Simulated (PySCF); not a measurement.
Precursor series Hf N(CH3)2-H. Gas-phase values, no solvent. One relaxed conformer stands for each flexible species; it need not be the lowest.

Computed with PBE-D3(BJ)/def2-TZVP // r2SCAN-D4/def2-SVP (PySCF). All candidates: neutral, multiplicity 1. 

HOMO: -4.53 eV
LUMO: -0.54 eV
HOMO–LUMO gap: 3.99 eV

Problem. Name which member has these values.
(A) [Hf(N(CH3)2)4]
(B) [Hf(N(CH3)2)(H)3]
(C) [Hf(H)4]
(D) [Hf(N(CH3)2)2(H)2]

Solution. A, [Hf(N(CH3)2)4]. The others give [Hf(N(CH3)2)(H)3]: -5.83 eV, -2.35 eV, 3.48 eV; [Hf(H)4]: -7.12 eV, -3.07 eV, 4.05 eV; [Hf(N(CH3)2)2(H)2]: -5.36 eV, -1.55 eV, 3.81 eV
